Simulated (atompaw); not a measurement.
## Before and after: PAW (atompaw) potential for francium (Fr)

francium, PAW, made with atompaw 4.2.0.5 (PBE, scalar-relativistic). Core [Rn], reference 6d0 7s0.5 7p0 (charge +0.5). Waves: 7s (bound): rc 3.00 bohr; 7s channel at 1.8 Ry: rc 3.00 bohr; 7p (bound, empty): rc 3.00 bohr; 7p channel at 2.2 Ry: rc 3.00 bohr; 6d (bound, empty): rc 3.00 bohr; 6d channel at 2.05 Ry: rc 3.00 bohr. Local part: troulliermartins scheme with l = 3 at -0.5 Ry, radius 2.70 bohr. Core correction: smooth core density matched at 2.90 bohr. Augmentation charge: besselshape compensation charge, radius 2.85 bohr; PAW radius 3.00 bohr; waves and projectors: custom rrkj vanderbiltortho.

All-electron outer shells of the reference configuration (PBE, scalar-relativistic, ld1.x):

| shell | level (eV) | outermost node (bohr) | outermost maximum (bohr) |
| --- | --- | --- | --- |
| 6p | -14.66 | 1.01 | 1.93 |
| 7s | -4.01 | 2.11 | 4.36 |
| 7p | -2.01 | 2.76 | 6.26 |
| 6d | -1.99 | 1.28 | 3.61 |

Change: wave 7s channel at 1.8 Ry: rc 3.00 bohr becomes 7s channel at -0.16 Ry: rc 3.00 bohr.

Cutoffs: the cutoffs (Ry, on a coarse ladder) from which the occupation-weighted sum of valence levels, in a spherical-Bessel basis at the reference potential, stays within 10 and 1 mRy of its value at 400 Ry; they do not see the model core or the augmentation charge, which bear on the density cutoff.

Question: What does the change do?

Answer: Both files are very soft, the changed one slightly softer (loose and tight cutoff 8 and 10 Ry → 6 and 8 Ry on this coarse ladder); both files keep a bound ghost (p, s); the range in which the s phases agree widens (upper end 0.5 → at the end of the scan).

| quantity | base | changed |
| --- | --- | --- |
| cutoff, loose | 8 Ry | 6 Ry |
| cutoff, tight | 10 Ry | 8 Ry |
| bound ghosts | s, p | s, p |
| s: phases at 3.00 bohr within 0.05 rad from the reference energy up to (Ry; the scan ends near 5) | 0.5 | to the end of the scan |
| p: phases at 3.00 bohr within 0.05 rad from the reference energy up to (Ry; the scan ends near 5) | 3.0 | 3.0 |
| d: phases at 3.00 bohr within 0.05 rad from the reference energy up to (Ry; the scan ends near 5) | 3.8 | 3.8 |
| lowest overlap eigenvalue by channel | s 0.06, p 0.49, d 0.52 | s 0.06, p 0.49, d 0.52 |

 A true bound ghost makes a file unfit for plane-wave use even where its test errors are small: the radial tests pick states by their node count and pass the ghost by. The cutoffs see the waves, projectors and local potential, not the compensation charge or the core.

Time and hardware: two timed runs behind this took 7.6 s of wall time each, on one thread (processor not recorded).
